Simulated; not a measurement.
Basis sets compared for C12H8ClI (relaxed from a model of dibenziodolium chloride, whose bonding it doesn't keep). Charge 0, multiplicity 1. Geometry r2SCAN-D4/def2-SVP. The program on 4 threads of Arm Neoverse V1 on a shared host; times are rough, and most runs start from earlier orbitals.

Cartesian coordinates in Å:
```
Cl -2.141 1.486 -0.980
C 1.516 3.117 -0.795
C 2.292 2.078 -0.274
C 1.694 0.854 0.035
C 0.321 0.645 -0.162
C -0.435 1.703 -0.698
C 0.150 2.933 -1.011
I -1.192 0.618 2.808
C -0.991 -0.913 1.358
C -1.552 -2.164 1.633
C -1.420 -3.198 0.703
C -0.728 -2.983 -0.491
C -0.171 -1.730 -0.753
C -0.294 -0.670 0.162
H 1.974 4.080 -1.039
H 3.363 2.219 -0.105
H 2.292 0.037 0.450
H -0.473 3.731 -1.423
H -2.088 -2.330 2.571
H -1.862 -4.175 0.919
H -0.621 -3.790 -1.221
H 0.367 -1.549 -1.688
```

In the def2 sets I takes a core potential; there is no spin–orbit coupling.

Binding counts from free atoms (Cl doublet, C triplet, I doublet, H doublet) in the same basis, without a counterpoise term.

| level | functions | energy (Eh) | HOMO (eV) | LUMO (eV) | binding per atom (eV) | wall time |
| --- | --- | --- | --- | --- | --- | --- |
| PBE-D4/def2-SVP | 252 | -1218.7680 | -5.70 | -1.61 | 5.33 | 5.5 s |
| PBE0-D4/def2-SVP | 252 | -1218.8703 | -6.74 | -0.75 | 5.22 | 11 s |

Question: Estimate the rows for PBE-D4/def2-TZVP (with forces), PBE0-D4/def2-TZVP.

Answer: 
| level | functions | energy (Eh) | HOMO (eV) | LUMO (eV) | binding per atom (eV) | wall time |
| --- | --- | --- | --- | --- | --- | --- |
| PBE-D4/def2-TZVP (with forces) | 507 | -1219.4229 | -5.81 | -1.78 | 5.26 | 17 s |
| PBE0-D4/def2-TZVP | 507 | -1219.5181 | -6.80 | -0.90 | 5.14 | 35 s |
